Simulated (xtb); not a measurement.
Br3Pb, doublet, geometry from GFN2-xTB of the parent state (such geometries of metal compounds can be far from the true shape) (a state made from the parent by changing its charge; the spin is typed, not shown lowest).

Here is a job for xtb.
```
$ xtb mol.xyz --gfn 2 --chrg 0 --uhf 1 --json

# file mol.xyz
4

Pb     0.00381371    -0.00015158     0.64375725
Br     0.60057734    -2.35520043    -0.50687391
Br     1.73497476     1.70048433    -0.51263926
Br    -2.34448708     0.65507125    -0.48871810
```

**Question.** What does this run give for the total energy, partial charges in atom order, dipole moment?

**Answer.** 
```
Property                                                          Result
-----------------------------  -----------------------------------------
total energy                                               -14.689960 Ha
partial charges in atom order  Pb1 0.71, Br2 -0.24, Br3 -0.24, Br4 -0.24
dipole moment                                                     5.59 D
```
